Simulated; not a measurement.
Spin states of [H5OSi2]+, started from a rough xTB geometry. Each multiplicity (1, 3) was relaxed separately from this start (or a copy with other small noise):

```xyz
8

Si     1.7269    -0.4251     0.2956
O      0.2198    -0.0622     0.0050
Si    -1.4681     0.3457    -0.2497
H      2.1874    -1.6526    -0.2176
H      2.5479     0.5698     1.0446
H     -1.3651     1.7801    -0.6445
H     -1.8348    -0.6108    -1.3029
H     -2.0139     0.0551     1.0695
```

Charge 1. Energies are electronic, without zero-point terms. Only these multiplicities were tried. The multiplicity alone is fixed; the spatial state is the one that the search reached.

### Question
Give the order of the spin states from PBE0/def2-TZVP (unrestricted).

### Answer
Singlet < triplet. The singlet lies lowest; the triplet follows 75.6 kcal/mol above it.

```csv
state,ΔE (kcal/mol),<S²>,point group,bonding,Hessian
singlet,0.0,0.00,Cs,same bonds,minimum
triplet,75.6,2.01,C1,same bonds,minimum
```

- singlet: Bonds (Å): Si1–O2 1.542, Si1–H4 1.470, Si1–H5 1.470, O2–Si3 1.726, Si3–H6 1.473, Si3–H7 1.473, Si3–H8 1.473; angles (°): O2–Si1–H4 119.0, O2–Si1–H5 118.4, H4–Si1–H5 122.5, Si1–O2–Si3 174.7, O2–Si3–H6 104.0, O2–Si3–H7 105.2, O2–Si3–H8 103.9, H6–Si3–H7 114.0 (the first ones only).
- triplet: Bonds (Å): Si1–O2 1.566, Si1–H4 1.608, Si1–H5 1.610, O2–Si3 1.722, Si3–H6 1.475, Si3–H7 1.476, Si3–H8 1.474; angles (°): O2–Si1–H4 109.0, O2–Si1–H5 109.0, H4–Si1–H5 68.7, Si1–O2–Si3 165.0, O2–Si3–H6 103.9, O2–Si3–H7 103.7, O2–Si3–H8 105.7, H6–Si3–H7 113.8 (the first ones only).
